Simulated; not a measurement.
Results of a calculation; reference values are marked as such.
All-electron atom: N4+ in [He] 2s1.

Level of theory: scalar-relativistic Kohn-Sham, RPBE, spin-polarised, spherical densities, finite nucleus; open shells are filled with parallel spins first; Fermi nuclear charge, rms radius 2.5582 fm (a radial shooting solver on a logarithmic mesh with Libxc functionals).

Energy parts (eV):
| part | energy |
|---|---|
| total | -1317.758 |
| kinetic | 1317.824 |
| electron-nucleus | -2808.679 |
| Hartree | 302.194 |
| exchange-correlation | -129.097 |

Orbitals (lengths in bohr, moments of r in powers of bohr; <r^-3> diverges for s and p1/2):
orbital  occ.  eigenvalue (eV)    <r^4>  <r^-3>  <1/r>
1s up       1        -480.6717  0.01284       -  6.679
1s down     1        -479.4066  0.01281       -  6.674
2s up       1         -89.6685    2.761       -  1.393

The highest occupied level is 2s up at -89.668 eV. The density falls to 0.001 e/bohr^3 at r = 2.15 bohr. Spin moment in Bohr magnetons: 1. Summed over all electrons, <r^2> = 1.422 bohr^2, which gives a Langevin (diamagnetic) susceptibility term of -1.13 x 10^-6 cm^3/mol. The electron density at the nucleus is 211.7 e/bohr^3 (large components only). The spin density at the nucleus is 8.881 e/bohr^3 (1s 0.194, 2s 8.687).

Run time: the calculation behind this took 0.05 s on one thread (processor not recorded).
